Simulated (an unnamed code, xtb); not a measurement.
Bond length: GFN2-xTB against PBE0 for 20 species with C–Si bonds (Å; each level at its own relaxed geometries; xtb for GFN2-xTB; the unnamed code for the rest; where no basis is named, def2-TZVP; DFT functionals carry a dispersion term only where D3 is named).

```tsv
species	quantity	GFN2-xTB
CH7NSi (SMILES NC[SiH3]), singlet	mean C–Si bond	1.906
C2H7FSi (SMILES C[SiH](C)F), singlet	mean C–Si bond	1.893
[C3H11OSi]+ (SMILES C[Si](C)(C)[OH2+]), singlet	mean C–Si bond	1.889
C2H6OSi2 (SMILES C1=C[SiH2][SiH2]O1), singlet	mean C–Si bond	1.881
CH6OSi2 (SMILES O=C([SiH3])[SiH3]), singlet	mean C–Si bond	1.933
C2H8OSi, C[SiH](C)O (Cs), singlet	mean C–Si bond	1.903
C2H9NSi2 (SMILES N[C@@H]1C[SiH2][SiH2]1), singlet	mean C–Si bond	1.930
CH12Si4 (SMILES C[Si]([SiH3])([SiH3])[SiH3]), singlet	mean C–Si bond	1.923
CH9NSi2 (SMILES C[Si@H](N)[SiH3]), singlet	mean C–Si bond	1.901
C4H12Si (SMILES CC[SiH](C)C), singlet	mean C–Si bond	1.905
C3H12Si2 (SMILES CC[Si@H](C)[SiH3]), singlet	mean C–Si bond	1.909
C2H6Cl2Si (SMILES [SiH3][C@@H](Cl)CCl), singlet	mean C–Si bond	1.920
CH2(SiH3)2, singlet	mean C–Si bond	1.898
C2H10Si2 (SMILES C[SiH2]C[SiH3]), singlet	mean C–Si bond	1.899
C2H9ClSi2 (SMILES C[SiH2][SiH2]CCl), singlet	mean C–Si bond	1.909
CH7ClSi2 (SMILES C[Si@H]([SiH3])Cl), singlet	mean C–Si bond	1.904
C2H8F2Si2 (SMILES FC[SiH]([SiH3])CF), singlet	mean C–Si bond	1.928
CH4Cl2Si (SMILES C[SiH](Cl)Cl), singlet	mean C–Si bond	1.897
CH10Si3 (SMILES C[SiH]([SiH3])[SiH3]), singlet	mean C–Si bond	1.911
C2H7NSi (SMILES C=C[SiH2]N), singlet	mean C–Si bond	1.881
```

**Question.** In which direction, and by how much, should these GFN2-xTB values differ from PBE0?

**Answer.** Over these rows GFN2-xTB lies above PBE0 in 19 and below it in 1. Mean signed difference +0.028 Å (median +0.027), mean absolute 0.029 Å. Range: -0.010 (CH6OSi2 (SMILES O=C([SiH3])[SiH3]), singlet) to +0.049 (CH4Cl2Si (SMILES C[SiH](Cl)Cl), singlet); nearest: CH6OSi2 (SMILES O=C([SiH3])[SiH3]), singlet.

```
species                                                      quantity  GFN2-xTB    PBE   PBE0  GFN2-xTB − PBE0
-----------------------------------------------------  --------------  --------  -----  -----  ---------------
CH6OSi2 (SMILES O=C([SiH3])[SiH3]), singlet            mean C–Si bond     1.933  1.958  1.943           -0.010
C2H9NSi2 (SMILES N[C@@H]1C[SiH2][SiH2]1), singlet      mean C–Si bond     1.930  1.926  1.912           +0.018
C2H6Cl2Si (SMILES [SiH3][C@@H](Cl)CCl), singlet        mean C–Si bond     1.920  1.912  1.899           +0.020
CH7NSi (SMILES NC[SiH3]), singlet                      mean C–Si bond     1.906  1.897  1.884           +0.022
C2H7NSi (SMILES C=C[SiH2]N), singlet                   mean C–Si bond     1.881  1.867  1.858           +0.023
C2H6OSi2 (SMILES C1=C[SiH2][SiH2]O1), singlet          mean C–Si bond     1.881  1.865  1.856           +0.024
CH2(SiH3)2, singlet                                    mean C–Si bond     1.898  1.885  1.873           +0.025
C2H9ClSi2 (SMILES C[SiH2][SiH2]CCl), singlet           mean C–Si bond     1.909  1.896  1.884           +0.025
C2H10Si2 (SMILES C[SiH2]C[SiH3]), singlet              mean C–Si bond     1.899  1.885  1.873           +0.026
CH10Si3 (SMILES C[SiH]([SiH3])[SiH3]), singlet         mean C–Si bond     1.911  1.897  1.885           +0.026
C3H12Si2 (SMILES CC[Si@H](C)[SiH3]), singlet           mean C–Si bond     1.909  1.895  1.882           +0.027
C4H12Si (SMILES CC[SiH](C)C), singlet                  mean C–Si bond     1.905  1.890  1.878           +0.028
C2H8F2Si2 (SMILES FC[SiH]([SiH3])CF), singlet          mean C–Si bond     1.928  1.911  1.899           +0.029
CH9NSi2 (SMILES C[Si@H](N)[SiH3]), singlet             mean C–Si bond     1.901  1.882  1.870           +0.030
CH12Si4 (SMILES C[Si]([SiH3])([SiH3])[SiH3]), singlet  mean C–Si bond     1.923  1.904  1.892           +0.031
C2H8OSi, C[SiH](C)O (Cs), singlet                      mean C–Si bond     1.903  1.879  1.868           +0.035
C2H7FSi (SMILES C[SiH](C)F), singlet                   mean C–Si bond     1.893  1.869  1.857           +0.036
CH7ClSi2 (SMILES C[Si@H]([SiH3])Cl), singlet           mean C–Si bond     1.904  1.877  1.865           +0.040
[C3H11OSi]+ (SMILES C[Si](C)(C)[OH2+]), singlet        mean C–Si bond     1.889  1.851  1.841           +0.048
CH4Cl2Si (SMILES C[SiH](Cl)Cl), singlet                mean C–Si bond     1.897  1.860  1.848           +0.049
```

PBE0 is itself an approximate functional, so these are differences between two approximations. How the rows were picked: each rests on the lowest structure that PBE0 found for a species, here main-group singlets alone whose bonds of this kind lie within 0.06 Å of each other, and only if it has the bonds drawn (isomer and cluster sets apart). 124 such values of this class stand on points that pass the checks (modes over 15 cm⁻¹, clear bonding, no singlet with degenerate open orbitals and, where defined, T1 under 0.022 for singlets or 0.03 for open shells and <S²> within 0.1 of the pure value); species with a large T1 in CCSD(T) are not taken. For 88 of them GFN2-xTB reaches like points (same bonds, angles within 12°, torsions within 30°, angle sums at three-coordinate atoms within 8°) that pass too; the other 36 are left out, so the spread may be understated. These 20, one a species, are a random draw from those not tabulated elsewhere. Differences are taken before rounding.
